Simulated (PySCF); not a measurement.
Q: Give a PBE0-D3(BJ)/def2-SVP geometry of cis-Ru(CN)2(CO)4, `N#[C][Ru]([C]#N)(<-[C-]#[O+])(<-[C-]#[O+])(<-[C-]#[O+])<-[C-]#[O+]`. (Singlet state.)

A: 
```
atom  x, y, z in Å
Ru1   -0.108   -0.003   -0.111
C2    -0.108   -0.021    1.930
N3    -0.150   -0.032    3.091
C4     0.021    0.015   -2.068
O5     0.124    0.027   -3.195
C6     1.933    0.000   -0.063
N7     3.094   -0.001   -0.074
C8    -2.067   -0.007   -0.026
O9    -3.196   -0.011    0.053
C10    0.047    1.943    0.065
O11    0.187    3.053    0.216
C12    0.054   -1.952    0.035
O13    0.199   -3.063    0.170
```

Any rigid rotation of these coordinates is as good. Atoms count from 1 in this order. The 6 C–Ru bonds span 1.961 Å (Ru1–C10) to 2.041 Å (Ru1–C6), a spread of 0.080 Å. Ru1 (ruthenium bonded to 6 C) is distorted octahedral (the three widest angles are 176.2°, 176.2° and 166.8°, the others run from 85.2° to 96.3°).

Bonds between heavy atoms (Å): Ru1–C2 2.041, Ru1–C4 1.961, Ru1–C6 2.041, Ru1–C8 1.961, Ru1–C10 1.961, Ru1–C12 1.962, C2–N3 1.161, C4–O5 1.132, C6–N7 1.161, C8–O9 1.132, C10–O11 1.128, C12–O13 1.128.

Computed, not measured: PBE0-D3(BJ)/def2-SVP geometry optimisation, gas phase, def2 core potentials past Kr (PySCF).

Point group: C2v (tolerance 0.08 Å). PBE0-D3(BJ)/def2-SVP frequencies: not computed here.

Cost: the PBE0-D3(BJ)/def2-SVP geometry optimisation behind this (13 atoms in its input) took 4.4 min (wall time) on one thread of Arm Neoverse V2, with a peak memory of 0.95 GiB. The host was shared with other jobs, which can slow a run.
